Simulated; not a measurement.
Reaction (ligand exchange at a B–S bond): `[SiH3]CBS` + `[AsH3]` → `[SiH3]CB[AsH2]` + H₂S

Calculated with an electronic-structure code (gas phase, PBE0-D4/def2-TZVP geometries, no zero-point term in ΔE). CCSD(T)/CBS adds triple-zeta CCSD(T) − MP2 to the extrapolated MP2 energy (def2 sets, frozen cores). This one scheme is used for every species. DFT in def2-TZVPP. B3LYP here is the variant with VWN-RPA as its local correlation; programs differ in this. For As outer-core shells are correlated without core-valence functions, which leaves a few kJ/mol of doubt a bond. Scalar relativity is left out up to krypton. Each species was taken in one conformer, which may not be the lowest.

(1) Is it downhill or uphill in electronic energy at CCSD(T)/CBS, and by how much? (An estimate is asked.)

(2) What do these levels give: LDA (SPW92), PBE-D4, B97M-V, B3LYP-D4, B2PLYP, BLYP, r2SCAN, B3LYP, HF/def2-TZVPP, CCSD/def2-TZVPP, MP2/def2-QZVPP, HF/CBS(def2)? (Best estimate.)

Largest T1 diagnostic among the species: 0.013.

Results:

(1) Computed: Uphill: ΔE = +68.0 kJ/mol.

(2) Computed: LDA (SPW92) 77.0, PBE-D4 73.9, B97M-V 78.5, B3LYP-D4 73.7, B2PLYP 74.0, BLYP 77.5, r2SCAN 75.3, B3LYP 76.1, HF/def2-TZVPP 72.6, CCSD/def2-TZVPP 68.7, MP2/def2-QZVPP 68.4, HF/CBS(def2) 72.4 kJ/mol.

Leaving LDA and LC-ωPBE aside and taking each functional with its dispersion term where it has one, the values, not all of them listed here, spread over 7.1 kJ/mol, from PBE-QIDH to B97M-V. In def2-TZVPP, CCSD(T) changes the Hartree–Fock value by −3.1 kJ/mol (the triples alone add +0.8 kJ/mol) and MP2 changes it by −3.3 kJ/mol.

Wall-clock times of runs on species here (3 to 12 atoms): PBE-D4/def2-TZVPP single point (4 runs), 0.2 to 4.2 s each on 2 to 4 threads; LC-wPBE/def2-TZVPP single point (2 runs), 2.4 to 4.3 s each on 2 to 4 threads; MP2/def2-QZVPP single point (2 runs), 19 to 34 s each on 2 to 4 threads; CCSD(T)/def2-QZVPP single point (2 runs), 8 s to 2.5 min each on 2 threads. They ran on Arm Neoverse V1 or Intel Xeon 6975P-C (where recorded). Some hosts were shared with other jobs. The program was a development build.
